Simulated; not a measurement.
Problem. The mendelevium ion Md2+, 99 electrons, occupied as [Xe] 4f14 5d10 5f13 6s1.5 6p6 7p0.5 (fractional occupations, a model configuration). Calculated with a radial shooting solver on a logarithmic mesh with Libxc functionals: Dirac Kohn-Sham, Wu-Cohen GGA, spin-unpolarised, spherical densities, point nucleus; open shells fill j = l - 1/2 first. Some entries of the table are withheld. Estimate them.

orbital  occ.  eigenvalue (eV)  <r^2> (bohr^2)  r(max) (bohr)
1s1/2       2        -146249.7       0.0001977       0.006740
2s1/2       2        -28345.51        0.002868        0.04172
2p1/2       2        -27395.35        0.001932        0.02889
2p3/2       4        -21224.80        0.003089        0.03909
3s1/2       2        -7370.497         0.01867         0.1186
3p1/2       2        -6942.040         0.01662         0.1091
3p3/2       4        -5485.481         0.02264         0.1292
3d3/2       4        -4839.829             (1)        0.09855
3d5/2       6        -4562.859             (2)         0.1037
4s1/2       2        -1986.501         0.08503         0.2629
4p1/2       2        -1788.986         0.08390         0.2582
4p3/2       4        -1391.781          0.1095         0.2959
4d3/2       4        -1088.281          0.1063         0.2824
4d5/2       6        -1018.363          0.1140         0.2927
4f5/2       6        -618.3386          0.1025         0.2437
4f7/2       8        -598.8027          0.1061         0.2482
5s1/2       2        -471.0773          0.3458         0.5337
5p1/2       2        -389.4322          0.3682         0.5444
5p3/2       4        -285.6077          0.4815         0.6192
5d3/2       4        -168.2919          0.5797         0.6539
5d5/2       6        -153.0473          0.6262         0.6772
6s1/2     1.5         -79.9745           1.679          1.118
6p1/2       2         -55.6334           2.087          1.210
6p3/2       4         -39.5711           2.999          1.430
5f5/2       6              (3)           1.337         0.7969
5f7/2       7              (4)           1.443         0.8143
7s1/2       0         -17.0867           10.80          2.763
6d3/2       0         -15.2713             (5)          1.950
6d5/2       0         -14.3234             (6)          2.059
7p1/2     0.5         -12.4035           15.65          3.308
7p3/2       0         -10.5359           21.04          3.910

Solution. 
(1) 3d3/2 <r^2> (bohr^2): 0.01678
(2) 3d5/2 <r^2> (bohr^2): 0.01835
(3) 5f5/2 eigenvalue (eV): -24.6929
(4) 5f7/2 eigenvalue (eV): -22.5084
(5) 6d3/2 <r^2> (bohr^2): 6.842
(6) 6d5/2 <r^2> (bohr^2): 7.636

The calculation behind this took 0.32 s (wall time) on one thread (processor not recorded).
